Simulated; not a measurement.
The numbers below are computed, except where a source is named.
Es XCIX, configuration 1s1 (the NIST ground configuration).

Level of theory: scalar-relativistic Kohn-Sham, PBEsol, spin-polarised, spherical densities, finite nucleus; open shells are filled with parallel spins first (spin-orbit coupling, left out, can overturn this in heavy ions); Fermi nuclear charge, rms radius 5.85 fm (estimated from 0.836 A^(1/3) + 0.57 fm) (a radial shooting solver on a logarithmic mesh with Libxc functionals).

Energy parts (eV):
part                      energy
total                 -157231.39
kinetic                225012.78
electron-nucleus      -382284.76
Hartree                  1088.49
exchange-correlation    -1047.90

Orbitals (lengths in bohr, moments of r in powers of bohr; <r^-3> diverges for s and p1/2; r(max) is where P^2 peaks):
| orbital | occ. | eigenvalue (eV) | <r^2> | r(max) | <r^-3> |
|---|---|---|---|---|---|
| 1s up | 1 | -156439.9 | 0.0002070 | 0.007014 | - |

The highest occupied level is 1s up at -156440 eV. For comparison, the ionisation energy in NIST's Atomic Spectra Database is 156927 eV (theoretical). In exact Kohn-Sham theory the highest level is minus the ionisation energy, but local and semilocal functionals leave it too shallow, through self-interaction and a potential that decays too fast; potentials with the right tail come closer. The electron density at the nucleus is 5.256e+06 e/bohr^3 (large components only).

Timing: the run behind this needed 0.02 s of wall time on one thread (processor not recorded).
